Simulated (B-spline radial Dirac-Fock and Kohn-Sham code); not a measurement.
Relativistic shifts of the levels of Rf⁶⁴⁺

System: rutherfordium as Rf⁶⁴⁺, configuration [Kr] 4d4 (predicted ground configuration).

Both columns are ΔSCF binding energies of the configuration average from a radial atomic solver: non-relativistic Hartree-Fock with a point nucleus, and Dirac-Fock with a finite nucleus and the Coulomb interaction alone, averaged over the two j levels with weights 2j+1.

```csv
shell,Hartree-Fock (eV),Dirac-Fock (eV),shift (eV),shift (%)
1s,134108.6,161858.1,+27749.54,+20.69
2s,27131.3,35043.2,+7911.90,+29.16
2p,26445.5,29250.7,+2805.17,+10.61
3s,9808.1,11988.1,+2180.06,+22.23
3p,9478.6,10360.1,+881.48,+9.30
3d,8879.1,8904.4,+25.31,+0.29
4s,4816.2,5593.3,+777.06,+16.13
4p,4652.0,4985.1,+333.12,+7.16
4d,4384.9,4427.2,+42.24,+0.96
```

Relativity binds 1s, 2s, 2p, 3s, 3p, 3d, 4s, 4p, 4d more strongly, among those listed most of all 2s in relative terms.

Values without a named source are computed, but for edge energies of neutral atoms, which are taken from tables.
